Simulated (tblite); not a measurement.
Method: GFN2-xTB as coded in tblite; computed harmonic values from a numerical Hessian at the method's own geometry, unscaled. This tight-binding method is rough: wavenumbers can miss measured ones by several per cent, in bad cases by 10 to 20. Modes of hydrogen on phosphorus and silicon can be 10 to 20 % off. One conformer each. Open shells enter through the occupations alone, without spin polarisation, and single modes of such species can be off by tens of per cent. Thermal functions are those of the rigid rotor and harmonic oscillator, without mixing of conformers.

**Question.** Order these by their ideal-gas entropy at 298.15 K and 1 bar, highest first (J/(mol K)).
A. `C[Si@H]1CC[P@@H](=S)CC1`
B. `C[C@@H]([S-])C(F)(F)F`
C. `C(/[C@@](C(O)=O)(C=C)C)=[C]/[H]` [radical]
D. `C=C(CC#N)CCC(F)(F)F`
E. `O=C[C@@H]1CN[SiH2]C1`
F. `C[C@H](C#N)[C@@H](C)C(F)=C(F)F`

**Answer.** F (460.9), D (455.0), A (426.5), C (423.0), E (369.1), B (361.6).

```csv
SMILES,atoms,mass (u),symmetry number,modes under 300 cm⁻¹,ZPE (kJ/mol),S translation (J/(mol K)),S rotation,S vibration,S spin,S,Cp
C[C@H](C#N)[C@@H](C)C(F)=C(F)F,19,163.06,1,11,361.3,172.4,127.6,160.9,0.0,460.9,185.1
C=C(CC#N)CCC(F)(F)F,19,163.06,1,7,360.6,172.4,127.3,155.3,0.0,455.0,178.7
C[Si@H]1CC[P@@H](=S)CC1,21,164.02,1,9,437.1,172.5,125.4,128.6,0.0,426.5,178.8
[H]/[C]=C\[C@](C)(C=C)C(=O)O,18,125.06,1,8,362.8,169.1,120.9,127.2,5.8,423.0,166.2
O=C[C@@H]1CN[SiH2]C1,16,115.05,1,4,323.5,168.0,117.2,83.9,0.0,369.1,134.3
C[C@@H]([S-])C(F)(F)F,11,129.00,1,5,177.4,169.5,117.6,74.5,0.0,361.6,117.4
```

Entropies and Cp are for 298.15 K and 1 bar.

Run times: 4 of the runs behind this (GFN2-xTB harmonic vibrations; inputs of 11 to 19 atoms) needed 0.26 to 2 s of wall time each, on one thread of various Arm Neoverse and Intel Xeon processors. The hosts were shared with other jobs, which can slow a run.
